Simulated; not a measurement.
`[SeH][SiH2]Br` + `O[SiH3]` → `[SiH3]O[SiH2]Br` + H₂Se at 500 K and 1 bar (ligand exchange at the Si–Se bond).

Program: an electronic-structure code. Geometries: PBE0-D4/def2-TZVP. ΔE: electronic, gas phase. CCSD(T)/CBS adds triple-zeta CCSD(T) − MP2 to the extrapolated MP2 energy (def2 sets, frozen cores). For Br, Se outer-core shells are correlated without core-valence functions, which leaves a few kJ/mol of doubt a bond. Scalar relativity is left out up to krypton. Each species was taken in one conformer, which may not be the lowest.

| species | CCSD(T)/CBS energy (Eh) | H − E (kJ/mol) | S (J/(mol·K)) |
| --- | --- | --- | --- |
| `[SeH][SiH2]Br` | -5264.97418 | 104.1 | 375.4 |
| `O[SiH3]` | -366.69042 | 127.4 | 292.9 |
| `[SiH3]O[SiH2]Br` | -3229.78766 | 172.3 | 437.1 |
| H₂Se | -2401.89790 | 53.1 | 237.8 |

H − E and S are ideal-gas, rigid-rotor, harmonic terms from PBE0-D4/def2-TZVP, for one conformer and one mirror image of each species. 1 Eh = 2625.50 kJ/mol, R = 8.31446 J/(mol·K).

Task: By hand: ΔE, ΔH, ΔS and ΔG.

Result: ΔE = (-3229.78766) + (-2401.89790) − (-5264.97418) − (-366.69042) = -0.02096 Eh = -55.0 kJ/mol. Δ(H − E) = 172.3 + 53.1 − 104.1 − 127.4 = -6.1, so ΔH = -61.1 kJ/mol. ΔS = 437.1 + 237.8 − 375.4 − 292.9 = 6.6 J/(mol·K). ΔG = -61.1 − 500 × (6.6)/1000 = -64.4 kJ/mol.

Task: By hand: the equilibrium constant, and the temperature at which ΔG would vanish if ΔH and ΔS stayed fixed.

Result: log₁₀ K = −ΔG/(RT ln 10) = 6.7. ΔH and −TΔS have one sign here, so there is no such temperature.

The number of gas molecules stays the same, so ΔS is small and ΔH decides. A doubt of 5 kJ/mol in ΔE shifts log₁₀ K by 0.5 here. Other conformers and mirror images would add mixing entropy, several J/(mol·K) or more a flexible species. Modes under 60 cm⁻¹, often nearly free rotors, make the harmonic entropy too high. These are equilibria of isolated gas molecules and say nothing of rates. Largest T1 diagnostic: 0.011 (customary marks: 0.02 for closed shells, 0.045 for open ones).

ΔS is within the doubt of such terms, so its sign, and with it that verdict, could turn.

Wall times of runs on species here (3 to 9 atoms): PBE0-D4/def2-TZVP relaxation (4 runs), 3.7 to 26 s each on 2 threads, plus one NVIDIA H100 GPU for one of the runs; PBE0-D4/def2-TZVP vibrational analysis (4 runs), 4.5 s to 2.1 min each on 2 threads, plus one NVIDIA H100 GPU for one of the runs. They ran on AMD EPYC 7R13 or Arm Neoverse V1 (where recorded). Some hosts and some GPUs were shared, and the program was a development build.
